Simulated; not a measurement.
Values are calculated unless marked as measured or tabulated.
All-electron atom: neutral gallium in [Ar] 3d10 4s2 4p1 (the NIST ground configuration). Code: a radial shooting solver on a logarithmic mesh with Libxc functionals. Model: Dirac Kohn-Sham, LDA (Slater exchange, Perdew-Wang correlation), spin-unpolarised, spherical densities, point nucleus; open shells fill j = l - 1/2 first.

Spin-orbit splittings of the eigenvalues, e(l+1/2) - e(l-1/2), with zeta = 2 splitting/(2l+1) and mean radii in bohr:

shell  occ.  splitting (eV)  zeta (eV)  <r> j=l-1/2  <r> j=l+1/2
2p        6           27.59      18.40       0.1885       0.1920
3p        6           3.640      2.427       0.6726       0.6835
3d       10          0.4631     0.1853       0.8074       0.8139
4p        1          0.1212    0.08079        3.337        3.405

Time and hardware: the calculation behind this took 0.12 s of wall time on one thread (processor not recorded).
